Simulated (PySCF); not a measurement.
PySCF job for C4H5FSi, SMILES C#C/C=C\[SiH2]F, PBE/def2-TZVP. Coordinates come from a ωB97X-D3(BJ)/def2-SVP optimisation. The structure was generated by enumeration; whether it is a known compound was not checked. One conformer was computed; it need not be the lowest.

```python
import numpy as np
from pyscf import gto, scf, dft, lo
from pyscf.data import radii
from pyscf.prop.polarizability import rks as pol

mol = gto.M(
    atom='''
    C    -1.02042457   -2.67115219    0.00000000
    C     0.01344050   -2.03975894   -0.00000000
    C     1.20741576   -1.23472164   -0.00000000
    C     1.15118262    0.10877216    0.00000000
    Si   -0.47928524    1.02384494   -0.00000000
    F    -0.13207418    2.61915614   -0.00000000
    H    -1.93423563   -3.23992759    0.00000001
    H     2.16411153   -1.77115060   -0.00000000
    H     2.09424023    0.66875206   -0.00000000
    H    -1.26757051    0.72862767    1.22442726
    H    -1.26757052    0.72862766   -1.22442726
    ''',
    basis='def2-TZVP',
    charge=0,
    spin=0,
    symmetry=True,
    max_memory=1600,
    verbose=4,
)
mf = dft.RKS(mol, xc='pbe').density_fit(auxbasis='def2-universal-jkfit')
mf.grids.level = 3
mf.conv_tol = 1e-10
mf.max_cycle = 100
mf.kernel()
mf.analyze()

# [left out here: the lines that compute and print the populations, bond orders and multipoles]
```

Program output:

```
PySCF version 2.14.0

[INPUT] verbose = 4
[INPUT] num. atoms = 11
[INPUT] num. electrons = 52
[INPUT] charge = 0
[INPUT] spin (= nelec alpha-beta = 2S) = 0
[INPUT] symmetry True subgroup None
[INPUT] Mole.unit = angstrom
[INPUT] Symbol           X                Y                Z      unit          X                Y                Z       unit  Magmom
[INPUT]  1 C     -1.020424570000  -2.671152190000   0.000000000000 AA   -1.928322968077  -5.047746076132   0.000000000000 Bohr   0.0
[INPUT]  2 C      0.013440500000  -2.039758940000   0.000000000000 AA    0.025398863977  -3.854585756733   0.000000000000 Bohr   0.0
[INPUT]  3 C      1.207415760000  -1.234721640000   0.000000000000 AA    2.281685104884  -2.333285739674   0.000000000000 Bohr   0.0
[INPUT]  4 C      1.151182620000   0.108772160000   0.000000000000 AA    2.175419871159   0.205549592377   0.000000000000 Bohr   0.0
[INPUT]  5 Si    -0.479285240000   1.023844940000   0.000000000000 AA   -0.905717839146   1.934786530622   0.000000000000 Bohr   0.0
[INPUT]  6 F     -0.132074180000   2.619156140000   0.000000000000 AA   -0.249584028327   4.949487782073   0.000000000000 Bohr   0.0
[INPUT]  7 H     -1.934235630000  -3.239927590000   0.000000010000 AA   -3.655175601076  -6.122575808522   0.000000018897 Bohr   0.0
[INPUT]  8 H      2.164111530000  -1.771150600000   0.000000000000 AA    4.089578094713  -3.346989559359   0.000000000000 Bohr   0.0
[INPUT]  9 H      2.094240230000   0.668752060000   0.000000000000 AA    3.957540473746   1.263758238639   0.000000000000 Bohr   0.0
[INPUT] 10 H     -1.267570510000   0.728627670000   1.224427260000 AA   -2.395361107475   1.376906743080   2.313832180852 Bohr   0.0
[INPUT] 11 H     -1.267570520000   0.728627660000  -1.224427260000 AA   -2.395361126373   1.376906724183  -2.313832180852 Bohr   0.0

nuclear repulsion = 250.272981189351
point group symmetry = Cs
symmetry origin: [-7.26817845e-10 -1.45363547e-09  3.63408867e-10]
symmetry axis x: [ 1.00000000e+00  1.04128437e-09 -1.80403335e-10]
symmetry axis y: [ 1.04128437e-09 -1.00000000e+00  1.21743953e-10]
symmetry axis z: [1.80403335e-10 1.21744000e-10 1.00000000e+00]
num. orbitals of irrep A' = 151
num. orbitals of irrep A" = 71
number of shells = 88
number of NR pGTOs = 333
number of NR cGTOs = 222
basis = def2-TZVP
ecp = {}


[settings echo left out]
init E= -544.769739780498
HOMO (A") = -0.301123052483746  LUMO (A") = -0.141890274027222  gap/eV = 4.33294
cycle= 1 E= -544.289375285367  delta_E= 0.48  |g|= 0.737  |ddm|= 3.13
HOMO (A") = -0.168331122421094  LUMO (A") = -0.0404652702386947  gap/eV = 3.47941
cycle= 2 E= -544.049836805978  delta_E= 0.24  |g|= 1.41  |ddm|= 2.66
HOMO (A") = -0.221300537056933  LUMO (A") = -0.080295787639411  gap/eV = 3.83693
cycle= 3 E= -544.385665819904  delta_E= -0.336  |g|= 0.22  |ddm|= 2.19
HOMO (A") = -0.244635841719033  LUMO (A") = -0.0971785162040479  gap/eV = 4.01252
cycle= 4 E= -544.394843349487  delta_E= -0.00918  |g|= 0.0612  |ddm|= 0.249
HOMO (A") = -0.239498000946455  LUMO (A") = -0.0942280247793068  gap/eV = 3.95300
cycle= 5 E= -544.395029065443  delta_E= -0.000186  |g|= 0.0558  |ddm|= 0.0765
HOMO (A") = -0.238598770182522  LUMO (A") = -0.0927042809654068  gap/eV = 3.96999
cycle= 6 E= -544.395856362971  delta_E= -0.000827  |g|= 0.00918  |ddm|= 0.0377
HOMO (A") = -0.239103422392194  LUMO (A") = -0.0932452158846377  gap/eV = 3.96900
cycle= 7 E= -544.395878288739  delta_E= -2.19e-05  |g|= 0.00258  |ddm|= 0.00901
HOMO (A") = -0.239060606379292  LUMO (A") = -0.0932088479487625  gap/eV = 3.96883
cycle= 8 E= -544.395879618356  delta_E= -1.33e-06  |g|= 0.0014  |ddm|= 0.00248
HOMO (A") = -0.23904379574692  LUMO (A") = -0.0931811449827382  gap/eV = 3.96912
cycle= 9 E= -544.395880106155  delta_E= -4.88e-07  |g|= 0.000191  |ddm|= 0.00109
HOMO (A") = -0.239046093869296  LUMO (A") = -0.0931908976529829  gap/eV = 3.96892
cycle= 10 E= -544.395880115234  delta_E= -9.08e-09  |g|= 6.91e-05  |ddm|= 0.000326
HOMO (A") = -0.239046207274885  LUMO (A") = -0.0931886080584725  gap/eV = 3.96899
cycle= 11 E= -544.395880116241  delta_E= -1.01e-09  |g|= 3.59e-05  |ddm|= 7.51e-05
HOMO (A") = -0.239045582486931  LUMO (A") = -0.0931886728718734  gap/eV = 3.96897
cycle= 12 E= -544.39588011653  delta_E= -2.89e-10  |g|= 7.35e-06  |ddm|= 4.88e-05
HOMO (A") = -0.239045350413347  LUMO (A") = -0.0931883369413793  gap/eV = 3.96897
cycle= 13 E= -544.395880116543  delta_E= -1.27e-11  |g|= 2.52e-06  |ddm|= 7.86e-06
HOMO (A") = -0.239046002781455  LUMO (A") = -0.0931888938017487  gap/eV = 3.96897
Extra cycle  E= -544.39588011654  delta_E= 2.27e-12  |g|= 3.37e-06  |ddm|= 5.3e-06
converged SCF energy = -544.39588011654
**** SCF Summaries ****
Total Energy =                        -544.395880116540411
Nuclear Repulsion Energy =             250.272981189351242
One-electron Energy =                -1245.959802300488946
Two-electron Energy =                  451.290940994597293
Two-electron Coulomb Energy =          505.728081322089736
[...]
pop of  1 C 4f-2          0.00028
pop of  1 C 4f-1          0.00036
pop of  1 C 4f+0          0.00023
pop of  1 C 4f+1          0.00078
pop of  1 C 4f+2          0.00006
pop of  1 C 4f+3          0.00040
pop of  2 C 1s            1.99985
pop of  2 C 2s            0.97031
pop of  2 C 3s            0.00384
pop of  2 C 4s            0.00095
pop of  2 C 5s            0.00013
pop of  2 C 2px           1.05551
pop of  2 C 2py           1.05205
pop of  2 C 2pz           0.98801
pop of  2 C 3px           0.00377
pop of  2 C 3py           0.00502
pop of  2 C 3pz           0.00101
pop of  2 C 4px           0.00128
pop of  2 C 4py           0.00112
pop of  2 C 4pz           0.00017
pop of  2 C 3dxy          0.00113
pop of  2 C 3dyz          0.00059
pop of  2 C 3dz^2         0.00206
pop of  2 C 3dxz          0.00026
pop of  2 C 3dx2-y2       0.00139
pop of  2 C 4dxy          0.00048
pop of  2 C 4dyz          0.00006
pop of  2 C 4dz^2         0.00007
pop of  2 C 4dxz          0.00003
pop of  2 C 4dx2-y2       0.00016
pop of  2 C 4f-3          0.00100
pop of  2 C 4f-2          0.00001
pop of  2 C 4f-1          0.00056
pop of  2 C 4f+0          0.00028
pop of  2 C 4f+1          0.00049
pop of  2 C 4f+2          0.00002
pop of  2 C 4f+3          0.00014
pop of  3 C 1s            1.99985
pop of  3 C 2s            1.07662
pop of  3 C 3s            0.00307
pop of  3 C 4s            0.00192
pop of  3 C 5s            0.00021
pop of  3 C 2px           1.18033
pop of  3 C 2py           1.08865
pop of  3 C 2pz           0.97948
pop of  3 C 3px           0.00282
pop of  3 C 3py           0.00398
pop of  3 C 3pz           0.00374
pop of  3 C 4px           0.00074
pop of  3 C 4py           0.00118
pop of  3 C 4pz           0.00036
pop of  3 C 3dxy          0.00082
pop of  3 C 3dyz          0.00031
pop of  3 C 3dz^2         0.00230
pop of  3 C 3dxz          0.00030
pop of  3 C 3dx2-y2       0.00193
pop of  3 C 4dxy          0.00063
pop of  3 C 4dyz          0.00026
pop of  3 C 4dz^2         0.00019
pop of  3 C 4dxz          0.00016
pop of  3 C 4dx2-y2       0.00042
pop of  3 C 4f-3          0.00113
pop of  3 C 4f-2          0.00002
pop of  3 C 4f-1          0.00050
pop of  3 C 4f+0          0.00030
pop of  3 C 4f+1          0.00055
pop of  3 C 4f+2          0.00003
pop of  3 C 4f+3          0.00011
pop of  4 Si 1s           1.99998
pop of  4 Si 2s           1.99956
pop of  4 Si 3s           1.02213
pop of  4 Si 4s           0.00620
pop of  4 Si 5s           0.00040
pop of  4 Si 2px          1.99980
pop of  4 Si 2py          1.99978
pop of  4 Si 2pz          1.99980
pop of  4 Si 3px          0.73489
pop of  4 Si 3py          0.38418
pop of  4 Si 3pz          0.86352
pop of  4 Si 4px          0.01096
pop of  4 Si 4py          0.01194
pop of  4 Si 4pz          0.01195
pop of  4 Si 5px          0.00099
pop of  4 Si 5py          0.00212
pop of  4 Si 5pz          0.00043
pop of  4 Si 6px          0.00012
pop of  4 Si 6py          0.00018
pop of  4 Si 6pz          0.00008
pop of  4 Si 3dxy         0.01223
pop of  4 Si 3dyz         0.01368
pop of  4 Si 3dz^2        0.00515
pop of  4 Si 3dxz         0.00903
pop of  4 Si 3dx2-y2      0.00441
pop of  4 Si 4dxy         0.00224
pop of  4 Si 4dyz         0.00094
pop of  4 Si 4dz^2        0.00207
pop of  4 Si 4dxz         0.00246
pop of  4 Si 4dx2-y2      0.00402
pop of  4 Si 4f-3         0.00055
pop of  4 Si 4f-2         0.00026
pop of  4 Si 4f-1         0.00030
pop of  4 Si 4f+0         0.00022
pop of  4 Si 4f+1         0.00092
pop of  4 Si 4f+2         0.00013
pop of  4 Si 4f+3         0.00074
pop of  5 F 1s            1.99995
pop of  5 F 2s            1.84798
pop of  5 F 3s            0.00150
pop of  5 F 4s            0.00049
pop of  5 F 5s            0.00004
pop of  5 F 2px           1.91796
pop of  5 F 2py           1.77761
pop of  5 F 2pz           1.92769
pop of  5 F 3px           0.00233
pop of  5 F 3py           0.00064
pop of  5 F 3pz           0.00276
pop of  5 F 4px           0.00015
pop of  5 F 4py           0.00078
pop of  5 F 4pz           0.00010
pop of  5 F 3dxy          0.00193
pop of  5 F 3dyz          0.00163
pop of  5 F 3dz^2         0.00106
pop of  5 F 3dxz          0.00009
pop of  5 F 3dx2-y2       0.00290
pop of  5 F 4dxy          0.00031
pop of  5 F 4dyz          0.00026
pop of  5 F 4dz^2         0.00020
pop of  5 F 4dxz          0.00002
pop of  5 F 4dx2-y2       0.00053
pop of  5 F 4f-3          0.00008
pop of  5 F 4f-2          0.00001
pop of  5 F 4f-1          0.00005
pop of  5 F 4f+0          0.00002
pop of  5 F 4f+1          0.00001
pop of  5 F 4f+2          0.00003
pop of  5 F 4f+3          0.00007
pop of  6 H 1s            0.80830
pop of  6 H 2s            0.00680
pop of  6 H 3s            0.00408
pop of  6 H 2px           0.00081
pop of  6 H 2py           0.00041
pop of  6 H 2pz           0.00018
pop of  7 H 1s            0.84993
pop of  7 H 2s            0.00549
pop of  7 H 3s            0.00302
pop of  7 H 2px           0.00058
pop of  7 H 2py           0.00027
pop of  7 H 2pz           0.00016
pop of  8 H 1s            0.85126
pop of  8 H 2s            0.00487
pop of  8 H 3s            0.00274
pop of  8 H 2px           0.00047
pop of  8 H 2py           0.00021
pop of  8 H 2pz           0.00022
pop of  9 H 1s            1.08781
pop of  9 H 2s            0.00377
pop of  9 H 3s            0.00108
pop of  9 H 2px           0.00110
pop of  9 H 2py           0.00035
pop of  9 H 2pz           0.00297
pop of  10 H 1s           1.08781
pop of  10 H 2s           0.00377
pop of  10 H 3s           0.00108
pop of  10 H 2px          0.00110
pop of  10 H 2py          0.00035
pop of  10 H 2pz          0.00297
 [note: PySCF takes these on meta-Lowdin orbitals]
 ** Mulliken atomic charges  **
charge of    0C =     -0.18944
charge of    1C =     -0.03434
charge of    2C =     -0.09175
charge of    3C =     -0.35292
charge of    4Si =      0.89163
charge of    5F =     -0.48919
charge of    6H =      0.17942
charge of    7H =      0.14056
charge of    8H =      0.14023
charge of    9H =     -0.09709
charge of   10H =     -0.09709
Dipole moment(X, Y, Z, Debye):  0.25360, -1.76394, -0.00000
Mulliken charges [-0.1058 -0.0082 -0.1982 -0.2046  0.458  -0.3027  0.1699  0.1324  0.1273
 -0.0341 -0.0341] spin [0. 0. 0. 0. 0. 0. 0. 0. 0. 0. 0.]
lowdin charges [-0.0685 -0.0979 -0.1677 -0.2482  0.2128 -0.0078  0.1334  0.1567  0.1478
 -0.0302 -0.0302] spin [0. 0. 0. 0. 0. 0. 0. 0. 0. 0. 0.]
meta_lowdin charges [-0.1894 -0.0343 -0.0918 -0.3529  0.8916 -0.4892  0.1794  0.1406  0.1402
 -0.0971 -0.0971] spin [0. 0. 0. 0. 0. 0. 0. 0. 0. 0. 0.]
IAO charges [-0.2171 -0.0317 -0.1303 -0.4348  1.0518 -0.5254  0.2082  0.171   0.1704
 -0.131  -0.131 ] spin [0. 0. 0. 0. 0. 0. 0. 0. 0. 0. 0.]
bond order C1-C2: Mayer 2.588, Wiberg (Lowdin) 2.867
bond order C1-C3: Mayer -0.025, Wiberg (Lowdin) 0.282
bond order C2-C3: Mayer 1.250, Wiberg (Lowdin) 1.337
bond order C1-C4: Mayer 0.092, Wiberg (Lowdin) 0.111
bond order C2-C4: Mayer -0.009, Wiberg (Lowdin) 0.270
bond order C3-C4: Mayer 1.797, Wiberg (Lowdin) 1.987
bond order C3-Si5: Mayer 0.085, Wiberg (Lowdin) 0.246
bond order C4-Si5: Mayer 0.996, Wiberg (Lowdin) 1.112
bond order Si5-F6: Mayer 1.105, Wiberg (Lowdin) 1.709
bond order C1-H7: Mayer 0.996, Wiberg (Lowdin) 0.914
bond order C2-H7: Mayer -0.024, Wiberg (Lowdin) 0.124
bond order C3-H8: Mayer 0.943, Wiberg (Lowdin) 0.810
bond order C4-H8: Mayer 0.003, Wiberg (Lowdin) 0.106
bond order C3-H9: Mayer 0.003, Wiberg (Lowdin) 0.118
bond order C4-H9: Mayer 0.921, Wiberg (Lowdin) 0.833
bond order Si5-H10: Mayer 0.917, Wiberg (Lowdin) 0.925
bond order Si5-H11: Mayer 0.917, Wiberg (Lowdin) 0.925
dipole / D [ 0.2536 -1.7639 -0.    ] traceless quadrupole (Buckingham) / D A [[ 8.3485  3.6986  0.    ]
 [ 3.6986 -4.7692 -0.    ]
 [ 0.     -0.     -3.5793]]
ESP charges [-0.5047  0.2043 -0.2392 -0.2143  0.4785 -0.2615  0.3286  0.1842  0.1586
 -0.0672 -0.0672]
Isotropic polarizability 72.2795402904
Polarizability anisotropy 37.3011528941
 [note: bohr^3; PySCF takes this from the diagonal elements only (76.03, 91.70, 49.12). The xy element, 11.19, is left out, so the true, rotation-invariant anisotropy is larger]
```

Self-consistency was reached.
